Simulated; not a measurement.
Values are calculated unless marked as measured or tabulated.
Correlation energies from several functionals, in hartree. Species: Re [Xe] 4f14 5d5 6s2; Re2+ [Xe] 4f14 5d5; Lr3+ [Rn] 5f14. Level of theory: non-relativistic Kohn-Sham, r2SCAN, spin-polarised, spherical densities, point nucleus; meta-GGA in the generalised Kohn-Sham scheme (a radial shooting solver on a logarithmic mesh with Libxc functionals). Every spin shell is full or empty, so the densities are truly spherical. Functionals are evaluated on that one density, not self-consistently.

| functional | Re | Re2+ | Lr3+ |
|---|---|---|---|
| PW92 | -7.6665 | -7.5897 | -10.981 |
| VWN5 | -7.6988 | -7.6220 | -11.024 |
| Chachiyo | -7.5760 | -7.5017 | -10.872 |
| PBEsol | -5.0207 | -4.9718 | -7.3640 |
| P86 | -5.0403 | -4.9822 | -7.4036 |
| OP (B88) | -3.8973 | -3.8551 | -5.5639 |
| revTPSS | -4.5136 | -4.4693 | -6.6632 |
| SCAN | -4.5350 | -4.4740 | -6.6754 |

Cost: 3 timed runs behind this took 0.22 to 0.25 s of wall time each, on one thread (processor not recorded).
